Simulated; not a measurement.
Results of a calculation; reference values are marked as such.
Ionisation of Sg8+, [Rn] 5f12, to Sg9+, [Rn] 5f11, under several functionals. Dirac Kohn-Sham, spin-unpolarised, spherical densities, point nucleus; open shells fill j = l - 1/2 first; a radial shooting solver on a logarithmic mesh with Libxc functionals.

| functional | E(Sg8+) (hartree) | Exc (hartree) | IE (eV) | -e(HOMO) (eV) | <r> HOMO (bohr) | IE error (eV) |
|---|---|---|---|---|---|---|
| PW91 | -40815.4086 | -628.8093 | 152.57 | 137.62 | 1.308 | +0.6 |
| revPBE | -40813.4186 | -626.8053 | 152.45 | 137.41 | 1.307 | +0.4 |
| AM05 | -40793.9827 | -607.1974 | 152.55 | 137.65 | 1.306 | +0.6 |
| B86b exchange with PBE correlation | -40814.8971 | -628.2934 | 152.51 | 137.52 | 1.308 | +0.5 |

NIST Atomic Spectra Database: 152 eV (theoretical). Closest: revPBE. The Delta-SCF values span 0.12 eV, the total energies 21.43 hartree. The highest occupied level is 6p3/2. Spin polarisation and multiplet splitting are left out, so open shells lie too high by an amount that depends on their filling.

Beside tabulated values, note that spin-unpolarised runs miss the spin-polarisation part of the exchange energy of open shells.

Time and hardware: 8 timed runs behind this needed 0.26 to 0.3 s of wall time each (median 0.29 s), on one thread (processor not recorded).
